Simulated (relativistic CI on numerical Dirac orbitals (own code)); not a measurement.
Radial Dirac CI calculation of Rn+.

Command:

```sh
python run_levels.py task.json out
```

Input:

```
atom Rn  Z=86  charge=1  electrons=85
nucleus A=222  rms_radius_fm=7.3989
hamiltonian dirac-coulomb  breit=on  qed=on  c_scale=10
orbitals kli  potential=per-configuration
slater_scale 1
correlation none
mixing on
grid step=0.0125 r_max=129.7
scf mixing=0.4 start=green max_iterations=30 tolerance=2e-08 node_fill=0.05
configurations
  [Xe] 4f14 5d10 6s2 6p5
end
```

Output:

```
SCF 1: [Xe] 4f14 5d10 6s2 6p5
 iter      energy (Ha)   residual   last orbital (Ha)
    1    -21868.696836   1.76e+00     -0.97575
    2    -21878.139433   3.90e-01     -0.71515
    3    -21878.760901   1.46e-01     -0.68801
    4    -21878.802522   3.79e-02     -0.73762
    5    -21878.803231   1.59e-02     -0.73147
    6    -21878.802318   3.80e-03     -0.72436
    7    -21878.802658   8.12e-04     -0.72561
    8    -21878.802754   3.30e-05     -0.72586
    9    -21878.802756   6.91e-06     -0.72591
   10    -21878.802755   1.12e-06     -0.72591
   11    -21878.802755   3.66e-08     -0.72591
   12    -21878.802755   2.00e-09     -0.72591
orbital energies (Ha): 5s -6.3558  5p1/2 -4.8720  5p3/2 -4.8633  5d3/2 -2.3657  5d5/2 -2.3641  6s -1.0690  6p1/2 -0.7269  6p3/2 -0.7259
configuration averages (Ha): Dirac-Coulomb, Breit, QED
  6p5                         -21878.802755    0.260958    8.340497
levels: no., configuration, term, J, E (cm-1), weight
   1 6p5                    2P*  3/2              0.0  1.00
   2 6p5                    2P*  1/2            234.2  1.00
lowest total energy -21870.201656 Ha
end: converged
```

Against the reference input this run has: iteration limit 30, nuclear radius 7.3989 fm, speed of light × 10. The reference run ends at -23551.697629 Ha with Breit and QED terms. With a changed speed of light or nuclear radius the levels are not those of the real ion, and the QED model is not rescaled.

With so few configurations and no correlation, terms lie too far apart (by 10 to 50 % or more near neutrality), their order can be wrong, and levels of other configurations are missing.
